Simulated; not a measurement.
Q: These are the eigenvalues of the occupied orbitals of an atom or ion with whole-number occupations (hartree). All-electron calculation, scalar-relativistic Kohn-Sham, PBEsol, spin-polarised, spherical densities, finite nucleus; Fermi nuclear charge, rms radius of each element as measured or else 0.836 A^(1/3) + 0.57 fm. Program: a radial shooting solver on a logarithmic mesh with Libxc functionals.

1s: -5550.774
2s: -1218.291
2p: -1010.181
3s: -437.6019
3p: -380.1053
3d: -339.3882
4s: -217.7539

Which element is it, and in what charge state? The configuration may be excited. Open shells, if any, are filled with parallel spins first.

A: Z = 101, mendelevium, charge +71: Md71+ in [Ar] 3d10 4s2. The list shows which subshells hold electrons but not how many an open one holds; the 1s level, -5550.8 hartree, gives Z - s = 105.4 by -(Z - s)^2/2, which with screening and relativity narrows Z to a few neighbours, and the depths of the outer levels then fix element, charge and occupations together.

Run time: the calculation behind this took 0.16 s of wall time on one thread (processor not recorded).
